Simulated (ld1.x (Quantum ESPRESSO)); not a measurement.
Building the TM potential for radon (LDA (PZ), non-relativistic).

Input for ld1.x (Quantum ESPRESSO) 7.5:

```
&input
   title='Rn', zed=86., rel=0, dft='PZ', iswitch=3,
   config='[Xe] 4f14 5d10 6s2 6p6',
   nld=3, rlderiv=2.40, eminld=-6.0, emaxld=5.0, deld=0.02
 /
 &inputp
   pseudotype=2, tm=.true., lloc=0,
   nlcc=.true.,
   file_pseudopw='Rn.UPF', file_wfcaegen='ae.wfc', file_wfcncgen='nc.wfc', file_beta='beta', file_chi='chi'
 /
3
6P  2  1   6.00   0.00  2.20  2.20  0.0
5D  3  2  10.00   0.00  1.35  1.35  0.0
6S  1  0   2.00   0.00  1.80  1.80  0.0
 &test
   configts(1)='5d10 6s2 6p6'
 /
```

Command:

```bash
ld1.x < Rn.in > Rn.out
```

The program printed (shortened: banner, matrices, multipoles, cross overlaps and the repeated all-electron block are left out):

```
Program LD1 v.7.5
     --------------------------- All-electron run ----------------------------

     Rn

     atomic number is 86.00
     dft =PZ   lsd =0 sic =0 latt =0  beta=0.20 tr2=1.0E-14
     Exchange-correlation= PZ
                           (   1   1   0   0   0   0   0)
     mesh =1285 r(mesh) =  99.05277 a.u. xmin = -7.00 dx = 0.01250
     1 Ry =  13.60569312 eV

     n l     nl                  e(Ry)          e(Ha)          e(eV)
     1 0     1S 1( 2.00)     -6409.5146     -3204.7573    -87205.8890
     2 0     2S 1( 2.00)     -1093.1573      -546.5787    -14873.1632
     2 1     2P 1( 6.00)     -1055.0675      -527.5338    -14354.9252
     3 0     3S 1( 2.00)      -266.7392      -133.3696     -3629.1713
     3 1     3P 1( 6.00)      -248.3466      -124.1733     -3378.9282
     4 0     4S 1( 2.00)       -62.4620       -31.2310      -849.8390
     4 1     4P 1( 6.00)       -54.2184       -27.1092      -737.6786
     3 2     3D 1(10.00)      -213.8910      -106.9455     -2910.1354
     5 0     5S 1( 2.00)       -11.7789        -5.8895      -160.2602
     5 1     5P 1( 6.00)        -8.8169        -4.4085      -119.9600
     4 2     4D 1(10.00)       -38.9004       -19.4502      -529.2667
     4 3     4F 1(14.00)       -17.9070        -8.9535      -243.6373
     5 2     5D 1(10.00)        -3.8221        -1.9110       -52.0020
     6 0     6S 1( 2.00)        -1.2532        -0.6266       -17.0505
     6 1     6P 1( 6.00)        -0.5867        -0.2933        -7.9822

     final scf error:  8.9E-15 reached in  25 iterations

     Etot =  -43722.643475 Ry,  -21861.321738 Ha, -594876.869649 eV

     Ekin =   43709.405806 Ry,   21854.702903 Ha,  594696.761987 eV
     Encl = -103932.233780 Ry,  -51966.116890 Ha,-1414070.078401 eV
     Eh   =   17263.964314 Ry,    8631.982157 Ha,  234888.200548 eV
     Exc  =    -763.779815 Ry,    -381.889908 Ha,  -10391.753782 eV

     normalization and overlap integrals

     s(1S/1S) =  1.000000  <r> =   0.0176  <r2> =    0.0004  r(max) =   0.0116
     s(2S/2S) =  1.000000  <r> =   0.0739  <r2> =    0.0064  r(max) =   0.0637
     s(2P/2P) =  1.000000  <r> =   0.0623  <r2> =    0.0047  r(max) =   0.0490
     s(3S/3S) =  1.000000  <r> =   0.1850  <r2> =    0.0390  r(max) =   0.1730
     s(3P/3P) =  1.000000  <r> =   0.1758  <r2> =    0.0357  r(max) =   0.1605
     s(4S/4S) =  1.000000  <r> =   0.4006  <r2> =    0.1806  r(max) =   0.3803
     s(4P/4P) =  1.000000  <r> =   0.4017  <r2> =    0.1828  r(max) =   0.3756
     s(3D/3D) =  1.000000  <r> =   0.1528  <r2> =    0.0272  r(max) =   0.1266
     s(5S/5S) =  1.000000  <r> =   0.8594  <r2> =    0.8256  r(max) =   0.8051
     s(5P/5P) =  1.000000  <r> =   0.9088  <r2> =    0.9280  r(max) =   0.8358
     s(4D/4D) =  1.000000  <r> =   0.4020  <r2> =    0.1858  r(max) =   0.3663
     s(4F/4F) =  1.000000  <r> =   0.3994  <r2> =    0.1881  r(max) =   0.3153
     s(5D/5D) =  1.000000  <r> =   1.0629  <r2> =    1.2904  r(max) =   0.9353
     s(6S/6S) =  1.000000  <r> =   2.1008  <r2> =    4.9697  r(max) =   1.8601
     s(6P/6P) =  1.000000  <r> =   2.5284  <r2> =    7.3103  r(max) =   2.1343

     ------------------------ End of All-electron run ------------------------

     --------------------- Generating NC pseudopotential ---------------------

      Generating local pot.: lloc=0, matching radius rcloc =   1.8000

      Computing core charge for nlcc:

       r > 0.75 : true rho core
       r < 0.75 : rho core = a sin(br)/r    a=  39.24  b=   3.21

      Integrated core pseudo-charge :  15.93

      Wfc   6P  rcut= 2.216  Using Troullier-Martins method

      Wfc   5D  rcut= 1.344  Using Troullier-Martins method

     ------------------- End of pseudopotential generation -------------------

     Computing logarithmic derivative in   2.40349
     Computing logarithmic derivative in   2.40349
     Computing the partial wave expansion
       no projector for channel:   0
     R is outside the sphere for l=    1 j= 0.00
     R is outside the sphere for l=    2 j= 0.00

     ---------------------- Testing the pseudopotential ----------------------

     Rn

     atomic number is 86.00   valence charge is 18.00
     dft =PZ   lsd =0 sic =0 latt =0  beta=0.20 tr2=1.0E-14
     mesh =1285 r(mesh) =  99.05277 xmin = -7.00 dx = 0.01250

     n l     nl             e AE (Ry)        e PS (Ry)    De AE-PS (Ry)
     3 2     5D   1(10.00)       -3.82208       -3.82208       -0.00000
     1 0     6S   1( 2.00)       -1.25319       -1.25319       -0.00000
     2 1     6P   1( 6.00)       -0.58668       -0.58668       -0.00000

     eps = 4.3E-15  iter =  9

     Etot =  -43722.643475 Ry,  -21861.321738 Ha, -594876.869649 eV
     Etotps =  -257.739996 Ry,    -128.869998 Ha,   -3506.731293 eV

     Ekin =     106.895526 Ry,      53.447763 Ha,    1454.387717 eV
     Encl =    -335.577518 Ry,    -167.788759 Ha,   -4565.764726 eV
     Ehrt =     180.624163 Ry,      90.312082 Ha,    2457.516938 eV
     Ecxc =     -65.548974 Ry,     -32.774487 Ha,    -891.839228 eV
     (Ecc =     -36.670353 Ry,     -18.335176 Ha,    -498.925566 eV)
     Epseu=    -144.133193 Ry,     -72.066597 Ha,   -1961.031994 eV

     ---------------------- End of pseudopotential test ----------------------
```

Generation and configuration tests took about 2.3 s on one core of a shared server CPU.

Transferability test of the new file with ld1.x, input:

```
&input
   title='Rn', zed=86., rel=0, dft='PZ', iswitch=2,
   config='[Xe] 4f14 5d10 6s2 6p6'
 /
 &test
   file_pseudo='Rn.UPF', nconf=10,
   configts(1)='5d10 6s2 6p6',
   configts(2)='5d10 6s2 6p5',
   configts(3)='5d10 6s2 6p4',
   configts(4)='5d10 6s2 6p3',
   configts(5)='5d10 6s2 6p5.5',
   configts(6)='5d10 6s2 6p2',
   configts(7)='5d9 6s2 6p6',
   configts(8)='5d10 6s1 6p6',
   configts(9)='5d10 6s2 6p5', lsdts(9)=1,
   configts(10)='5d10 6s2 6p4', lsdts(10)=1
 /
```

```bash
ld1.x < Rn.test.in > Rn.test.out
```

Pseudopotential blocks of its output, shortened (energy terms left out):

```
     ---------------------- Testing the pseudopotential ----------------------

     n l     nl             e AE (Ry)        e PS (Ry)    De AE-PS (Ry)
     3 2     5D   1(10.00)       -3.82208       -3.82208        0.00000
     1 0     6S   1( 2.00)       -1.25319       -1.25319       -0.00000
     2 1     6P   1( 6.00)       -0.58668       -0.58668       -0.00000

     eps = 1.5E-15  iter = 11

     Etot =  -43722.643475 Ry,  -21861.321738 Ha, -594876.869649 eV
     Etotps =  -257.739996 Ry,    -128.869998 Ha,   -3506.731285 eV

     ---------------------- End of pseudopotential test ----------------------

          ---------------------- Testing the pseudopotential ----------------------

     n l     nl             e AE (Ry)        e PS (Ry)    De AE-PS (Ry)
     3 2     5D   1(10.00)       -4.49725       -4.49224       -0.00501  !
     1 0     6S   1( 2.00)       -1.88057       -1.87982       -0.00075
     2 1     6P   1( 5.00)       -1.18139       -1.18091       -0.00047

     eps = 2.6E-15  iter = 12

     Etot =  -43721.764565 Ry,  -21860.882283 Ha, -594864.911472 eV
     Etotps =  -256.861275 Ry,    -128.430638 Ha,   -3494.775685 eV
     dEtot_ae =       0.878910 Ry
     dEtot_ps =       0.878720 Ry,   Delta E=       0.000189 Ry

     ---------------------- End of pseudopotential test ----------------------

          ---------------------- Testing the pseudopotential ----------------------

     n l     nl             e AE (Ry)        e PS (Ry)    De AE-PS (Ry)
     3 2     5D   1(10.00)       -5.24641       -5.23427       -0.01214  !
     1 0     6S   1( 2.00)       -2.56387       -2.56197       -0.00190
     2 1     6P   1( 4.00)       -1.83031       -1.82902       -0.00130

     eps = 7.2E-16  iter = 11

     Etot =  -43720.262726 Ry,  -21860.131363 Ha, -594844.477913 eV
     Etotps =  -255.360308 Ry,    -127.680154 Ha,   -3474.353980 eV
     dEtot_ae =       2.380749 Ry
     dEtot_ps =       2.379688 Ry,   Delta E=       0.001061 Ry

     ---------------------- End of pseudopotential test ----------------------

          ---------------------- Testing the pseudopotential ----------------------

     n l     nl             e AE (Ry)        e PS (Ry)    De AE-PS (Ry)
     3 2     5D   1(10.00)       -6.05722       -6.03605       -0.02117  !
     1 0     6S   1( 2.00)       -3.29204       -3.28870       -0.00335
     2 1     6P   1( 3.00)       -2.52313       -2.52072       -0.00241

     eps = 4.6E-15  iter = 11

     Etot =  -43718.089333 Ry,  -21859.044667 Ha, -594814.907389 eV
     Etotps =  -253.188752 Ry,    -126.594376 Ha,   -3444.808463 eV
     dEtot_ae =       4.554142 Ry
     dEtot_ps =       4.551243 Ry,   Delta E=       0.002899 Ry

     ---------------------- End of pseudopotential test ----------------------

          ---------------------- Testing the pseudopotential ----------------------

     n l     nl             e AE (Ry)        e PS (Ry)    De AE-PS (Ry)
     3 2     5D   1(10.00)       -4.14935       -4.14713       -0.00223
     1 0     6S   1( 2.00)       -1.55894       -1.55861       -0.00032
     2 1     6P   1( 5.50)       -0.87638       -0.87619       -0.00019

     eps = 1.5E-15  iter = 11

     Etot =  -43722.278387 Ry,  -21861.139193 Ha, -594871.902367 eV
     Etotps =  -257.374960 Ry,    -128.687480 Ha,   -3501.764726 eV
     dEtot_ae =       0.365088 Ry
     dEtot_ps =       0.365035 Ry,   Delta E=       0.000053 Ry

     ---------------------- End of pseudopotential test ----------------------

          ---------------------- Testing the pseudopotential ----------------------

     n l     nl             e AE (Ry)        e PS (Ry)    De AE-PS (Ry)
     3 2     5D   1(10.00)       -6.92168       -6.88994       -0.03174  !
     1 0     6S   1( 2.00)       -4.05777       -4.05285       -0.00492
     2 1     6P   1( 2.00)       -3.25274       -3.24909       -0.00365

     eps = 2.8E-16  iter =  9

     Etot =  -43715.204218 Ry,  -21857.602109 Ha, -594775.653402 eV
     Etotps =  -250.306666 Ry,    -125.153333 Ha,   -3405.595678 eV
     dEtot_ae =       7.439257 Ry
     dEtot_ps =       7.433330 Ry,   Delta E=       0.005927 Ry

     ---------------------- End of pseudopotential test ----------------------

          ---------------------- Testing the pseudopotential ----------------------

     n l     nl             e AE (Ry)        e PS (Ry)    De AE-PS (Ry)
     3 2     5D   1( 9.00)       -4.89071       -4.93970        0.04899  !
     1 0     6S   1( 2.00)       -2.00810       -2.00555       -0.00255
     2 1     6P   1( 6.00)       -1.27075       -1.26443       -0.00631  !

     eps = 9.5E-15  iter = 14

     Etot =  -43718.296484 Ry,  -21859.148242 Ha, -594817.725817 eV
     Etotps =  -253.367796 Ry,    -126.683898 Ha,   -3447.244479 eV
     dEtot_ae =       4.346991 Ry
     dEtot_ps =       4.372200 Ry,   Delta E=      -0.025208 Ry

     ---------------------- End of pseudopotential test ----------------------

          ---------------------- Testing the pseudopotential ----------------------

     n l     nl             e AE (Ry)        e PS (Ry)    De AE-PS (Ry)
     3 2     5D   1(10.00)       -4.56915       -4.56732       -0.00184
     1 0     6S   1( 1.00)       -1.92180       -1.92108       -0.00071
     2 1     6P   1( 6.00)       -1.21448       -1.21372       -0.00076

     eps = 9.4E-15  iter =  8

     Etot =  -43721.061282 Ry,  -21860.530641 Ha, -594855.342819 eV
     Etotps =  -256.158132 Ry,    -128.079066 Ha,   -3485.208931 eV
     dEtot_ae =       1.582193 Ry
     dEtot_ps =       1.581864 Ry,   Delta E=       0.000329 Ry

     ---------------------- End of pseudopotential test ----------------------

          ---------------------- Testing the pseudopotential ----------------------

     n l     nl             e AE (Ry)        e PS (Ry)    De AE-PS (Ry)
     3 2     5D   1( 5.00)       -4.50084       -4.49614       -0.00470
     1 0     6S   1( 1.00)       -1.89761       -1.89720       -0.00041
     2 1     6P   1( 3.00)       -1.19823       -1.19804       -0.00019
     3 2     5D   2( 5.00)       -4.49198       -4.48668       -0.00530  !
     1 0     6S   2( 1.00)       -1.86131       -1.86018       -0.00113
     2 1     6P   2( 2.00)       -1.16240       -1.16161       -0.00079

     eps = 5.5E-15  iter = 13

     Etot =  -43721.773508 Ry,  -21860.886754 Ha, -594865.033139 eV
     Etotps =  -256.870367 Ry,    -128.435184 Ha,   -3494.899386 eV
     dEtot_ae =       0.869967 Ry
     dEtot_ps =       0.869629 Ry,   Delta E=       0.000339 Ry

     ---------------------- End of pseudopotential test ----------------------

          ---------------------- Testing the pseudopotential ----------------------

     n l     nl             e AE (Ry)        e PS (Ry)    De AE-PS (Ry)
     3 2     5D   1( 5.00)       -5.25299       -5.24166       -0.01133  !
     1 0     6S   1( 1.00)       -2.59963       -2.59844       -0.00120
     2 1     6P   1( 3.00)       -1.86622       -1.86553       -0.00069
     3 2     5D   2( 5.00)       -5.23330       -5.22049       -0.01280  !
     1 0     6S   2( 1.00)       -2.51811       -2.51539       -0.00272
     2 1     6P   2( 1.00)       -1.78431       -1.78230       -0.00201

     eps = 6.1E-15  iter = 14

     Etot =  -43720.303332 Ry,  -21860.151666 Ha, -594845.030378 eV
     Etotps =  -255.401576 Ry,    -127.700788 Ha,   -3474.915471 eV
     dEtot_ae =       2.340143 Ry
     dEtot_ps =       2.338419 Ry,   Delta E=       0.001724 Ry

     ---------------------- End of pseudopotential test ----------------------
```
